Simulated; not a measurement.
The numbers below are computed, except where a source is named.
Problem. Coulomb parameter of the 4d shell of the silver ion Ag3+ in the model configuration [Kr] 4d6.5 5s1.5, as a second difference U = [E(n + 0.5) + E(n - 0.5) - 2 E(n)] / (0.5)^2 with all orbitals relaxed. "Bare": the charge of the atom changes with n. "Screened": the 5s shell takes up the change at fixed total charge, which measures U(4d,4d) + U(5s,5s) - 2 U(4d,5s). Level of theory: Dirac Kohn-Sham, PBE, spin-unpolarised, spherical densities, point nucleus; open shells are shared between the two j in proportion to 2j + 1 (a radial shooting solver on a logarithmic mesh with Libxc functionals). Estimate both.

Solution. U(bare) = 16.032 eV, U(screened by 5s) = 2.620 eV.

Time and hardware: 5 timed runs behind this took 0.12 s of wall time each, on one thread (processor not recorded).
